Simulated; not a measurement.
All-electron atom: Cf3.25+ in [Rn] 5f7.75 6d1 (fractional occupations, a model configuration).

Method: scalar-relativistic Kohn-Sham, SCAN, spin-unpolarised, spherical densities, finite nucleus; meta-GGA in the generalised Kohn-Sham scheme; Fermi nuclear charge, rms radius 5.84 fm (estimated from 0.836 A^(1/3) + 0.57 fm); computed with a radial shooting solver on a logarithmic mesh with Libxc functionals.

Energy parts (hartree):
part                       energy
total                 -32915.4278
kinetic                39792.2670
electron-nucleus      -84181.6052
Hartree                12003.7575
exchange-correlation    -529.8471

Orbitals (lengths in bohr, moments of r in powers of bohr; r(90%) holds 90 % of the orbital's charge):
1s: occ. 2; eigenvalue (hartree) -4985.656; r(90%) 0.0231; <1/r> 138.0; <r> 0.01240; <r^4> 1.390e-07
2s: occ. 2; eigenvalue (hartree) -958.1705; r(90%) 0.0815; <1/r> 32.61; <r> 0.05196; <r^4> 0.00001839
2p: occ. 6; eigenvalue (hartree) -777.4005; r(90%) 0.0809; <1/r> 26.21; <r> 0.04935; <r^4> 0.00001795
3s: occ. 2; eigenvalue (hartree) -248.5019; r(90%) 0.197; <1/r> 11.95; <r> 0.1342; <r^4> 0.0006458
3p: occ. 6; eigenvalue (hartree) -198.8864; r(90%) 0.210; <1/r> 10.17; <r> 0.1400; <r^4> 0.0008122
3d: occ. 10; eigenvalue (hartree) -159.7977; r(90%) 0.198; <1/r> 9.351; <r> 0.1279; <r^4> 0.0006350
4s: occ. 2; eigenvalue (hartree) -67.01368; r(90%) 0.412; <1/r> 5.227; <r> 0.2888; <r^4> 0.01261
4p: occ. 6; eigenvalue (hartree) -50.79964; r(90%) 0.452; <1/r> 4.526; <r> 0.3136; <r^4> 0.01809
4d: occ. 10; eigenvalue (hartree) -35.84429; r(90%) 0.479; <1/r> 4.082; <r> 0.3245; <r^4> 0.02238
4f: occ. 14; eigenvalue (hartree) -20.58071; r(90%) 0.485; <1/r> 3.741; <r> 0.3157; <r^4> 0.02338
5s: occ. 2; eigenvalue (hartree) -16.41926; r(90%) 0.829; <1/r> 2.401; <r> 0.5896; <r^4> 0.2098
5p: occ. 6; eigenvalue (hartree) -11.26365; r(90%) 0.943; <1/r> 2.057; <r> 0.6651; <r^4> 0.3487
5d: occ. 10; eigenvalue (hartree) -6.17268; r(90%) 1.11; <1/r> 1.733; <r> 0.7676; <r^4> 0.6670
6s: occ. 2; eigenvalue (hartree) -3.39008; r(90%) 1.81; <1/r> 1.039; <r> 1.276; <r^4> 4.684
6p: occ. 6; eigenvalue (hartree) -2.13405; r(90%) 2.24; <1/r> 0.8246; <r> 1.564; <r^4> 10.90
5f: occ. 7.75; eigenvalue (hartree) -1.51999; r(90%) 1.69; <1/r> 1.217; <r> 1.081; <r^4> 3.691
6d: occ. 1; eigenvalue (hartree) -1.02061; r(90%) 3.22; <1/r> 0.5737; <r> 2.195; <r^4> 45.72

The highest occupied level is 6d at -27.772 eV. Summed over all electrons, <r^2> = 50.82 bohr^2, which gives a Langevin (diamagnetic) susceptibility term of -40.3 x 10^-6 cm^3/mol. The electron density at the nucleus is 1.149e+07 e/bohr^3 (large components only). The density falls to 0.001 e/bohr^3 at r = 3.54 bohr.

Time and hardware: the run behind this took 0.16 s of wall time on one thread (processor not recorded).
